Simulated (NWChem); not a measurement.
System: C3H8BN; SMILES of its parts CB.C(C)#N

```xyz
13

B      0.6841     1.4605     0.0530
H      1.4302     1.5938    -0.8972
H      1.2752     1.6041     1.1054
C     -0.7022     2.2962    -0.0586
H     -1.3913     2.1135     0.7780
H     -1.2540     2.1049    -0.9897
H     -0.4654     3.3680    -0.0454
C     -0.2445    -2.6165     0.0028
C      0.0794    -1.1963     0.0204
N      0.3431    -0.0737     0.0347
H     -1.3279    -2.7524    -0.0750
H      0.1072    -3.0934     0.9233
H      0.2357    -3.1006    -0.8536
```
Atoms are numbered in this order, from 1.

Computed with NWChem. STO-3G and 3-21G are far too small for this property and stand as cheap habits. The geometry was optimised at B3LYP/6-31G* (spherical d). GIAO values for the isolated, static molecule; σ is the absolute isotropic shielding, δ = σ(reference) − σ with the isolated reference molecule computed at the same levels (11B: boron trifluoride, 13C: tetramethylsilane, 1H: tetramethylsilane, 15N: ammonia).

```json
[
 {"level": "BHandHLYP/pcSseg-1", "δ B1 (ppm)": "-34.5", "δ H2 (ppm)": "2.21", "δ H5 (rotor mean) (ppm)": "-0.08", "δ C8 (ppm)": "2.5", "δ C9 (ppm)": "118.9", "δ N10 (ppm)": "250.6", "δ H11 (rotor mean) (ppm)": "2.21", "relative time": "20"},
 {"level": "LDA (Slater exchange, VWN5)/pcSseg-1", "δ B1 (ppm)": "-42.7", "δ H2 (ppm)": "2.61", "δ H5 (rotor mean) (ppm)": "-0.05", "δ C8 (ppm)": "0.9", "δ C9 (ppm)": "115.3", "δ N10 (ppm)": "261.3", "δ H11 (rotor mean) (ppm)": "2.12", "relative time": "10"},
 {"level": "Hartree-Fock/STO-3G", "δ B1 (ppm)": "-21.3", "δ H2 (ppm)": "1.11", "δ H5 (rotor mean) (ppm)": "-0.40", "δ C8 (ppm)": "16.6", "δ C9 (ppm)": "102.9", "δ N10 (ppm)": "161.1", "δ H11 (rotor mean) (ppm)": "2.36", "relative time": "1"}
]
```

The last column is a rough cost ratio, cheapest run = 1.
